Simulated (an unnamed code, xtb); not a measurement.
System: SiI, net charge 0, doublet state. SMILES: [Si]I

Atoms: Si1, I2. Bonds: Si1-I2.

Optimised bond lengths (Å) and angles (degrees) at several levels: GFN1-xTB with xtb; HF/def2-TZVP with the unnamed code; PBE0/def2-TZVP with the unnamed code; wB97X-V/def2-TZVP with the unnamed code; MP2/def2-TZVP with the unnamed code.

```json
[
 {"coordinate": "Si1-I2", "GFN1-xTB": "2.457", "HF/def2-TZVP": "2.478", "PBE0/def2-TZVP": "2.443", "wB97X-V/def2-TZVP": "2.435", "MP2/def2-TZVP": "2.449"}
]
```
